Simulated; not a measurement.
Values are calculated unless marked as measured or tabulated.
The silver ion Ag+, configuration [Ar] 3d10 4s1 4p6 4d10 5s1 (not the ground configuration). Code: a radial shooting solver on a logarithmic mesh with Libxc functionals. Model: non-relativistic Kohn-Sham, PBEsol, spin-polarised, spherical densities, point nucleus; open shells are filled with parallel spins first (spin-orbit coupling, left out, can overturn this in heavy ions); relativity is left out, which matters for an element this heavy.

Local quantities along the radius. ELF = 1/(1 + alpha^2) is the electron localisation function; alpha = (tau - tau_W)/tau_unif compares the Pauli kinetic energy density with that of the uniform gas (summed over spins); -r V(r) is the screened charge that the Kohn-Sham potential of spin up presents (atomic units); s = |grad rho|/(2 (3 pi^2)^(1/3) rho^(4/3)) is the reduced gradient; r v_xc is r times the local exchange-correlation potential of spin up (hartree bohr).

| r (bohr) | ELF | alpha | -r V(r) | s | r v_xc |
|---|---|---|---|---|---|
| 0.00123 | 1.000 | 0.01934 | 46.75 | 0.3784 | -0.06853 |
| 0.001641 | 1.000 | 0.02036 | 46.65 | 0.3833 | -0.08410 |
| 0.002188 | 1.000 | 0.02182 | 46.53 | 0.3898 | -0.1042 |
| 0.002919 | 0.999 | 0.02394 | 46.37 | 0.3986 | -0.1300 |
| 0.003893 | 0.999 | 0.02708 | 46.15 | 0.4107 | -0.1625 |
| 0.005151 | 0.999 | 0.03178 | 45.87 | 0.4266 | -0.2015 |
| 0.00687 | 0.998 | 0.03958 | 45.48 | 0.4491 | -0.2496 |
| 0.009163 | 0.997 | 0.05304 | 44.98 | 0.4803 | -0.3052 |
| 0.01222 | 0.994 | 0.07832 | 44.32 | 0.5234 | -0.3659 |
| 0.0163 | 0.983 | 0.1309 | 43.47 | 0.5820 | -0.4266 |
| 0.02174 | 0.940 | 0.2527 | 42.39 | 0.6550 | -0.4793 |
| 0.029 | 0.767 | 0.5516 | 41.05 | 0.7178 | -0.5158 |
| 0.03867 | 0.433 | 1.145 | 39.38 | 0.6759 | -0.5370 |
| 0.05158 | 0.316 | 1.471 | 37.37 | 0.4466 | -0.5783 |
| 0.0688 | 0.514 | 0.9717 | 35.01 | 0.2844 | -0.6992 |
| 0.09176 | 0.733 | 0.6043 | 32.25 | 0.3423 | -0.8320 |
| 0.1214 | 0.696 | 0.6603 | 29.19 | 0.4807 | -0.8937 |
| 0.1619 | 0.390 | 1.250 | 25.71 | 0.5019 | -0.8812 |
| 0.216 | 0.382 | 1.273 | 22.04 | 0.2573 | -0.9643 |
| 0.2881 | 0.698 | 0.6577 | 18.34 | 0.2811 | -1.150 |
| 0.3842 | 0.745 | 0.5845 | 14.80 | 0.5338 | -1.176 |
| 0.5124 | 0.320 | 1.459 | 11.56 | 0.7691 | -0.9830 |
| 0.6835 | 0.266 | 1.660 | 8.745 | 0.2783 | -1.011 |
| 0.9116 | 0.703 | 0.6506 | 6.263 | 0.3168 | -1.199 |
| 1.216 | 0.676 | 0.6923 | 4.236 | 0.5913 | -1.188 |
| 1.622 | 0.425 | 1.164 | 2.905 | 0.9069 | -1.017 |
| 2.146 | 0.227 | 1.845 | 2.195 | 1.231 | -0.8497 |
| 2.862 | 0.224 | 1.862 | 1.820 | 1.682 | -0.7142 |
| 3.817 | 0.336 | 1.407 | 1.528 | 2.813 | -0.5051 |
| 5.091 | 0.406 | 1.209 | 1.384 | 5.993 | -0.3814 |
| 6.79 | 0.300 | 1.527 | 1.246 | 17.45 | -0.2463 |

On this mesh the ELF has minima near r = 0.052, 0.19, 0.59, 2.5 bohr, which separate the shells, and maxima near 0.11 (0.75), 0.33 (0.76), 1.1 (0.73), 5.1 (0.41).

Self-consistent cycle (total energy in hartree, residual of the potential): 1: -5192.214411, 4e+00; 2: -5193.428481, 2e+00; 3: -5193.724137, 5e-01; 4: -5193.726910, 2e-01; 5: -5193.732263, 6e-02; 6: -5193.732920, 9e-03; 7: -5193.732940, 2e-03; 8: -5193.732941, 3e-04; 9: -5193.732941, 1e-04; 10: -5193.732941, 5e-05; 11: -5193.732941, 4e-06; 12: -5193.732941, 6e-08; 13: -5193.732941, 3e-09.

Cost: the calculation behind this took 0.21 s (wall time) on one thread (processor not recorded).
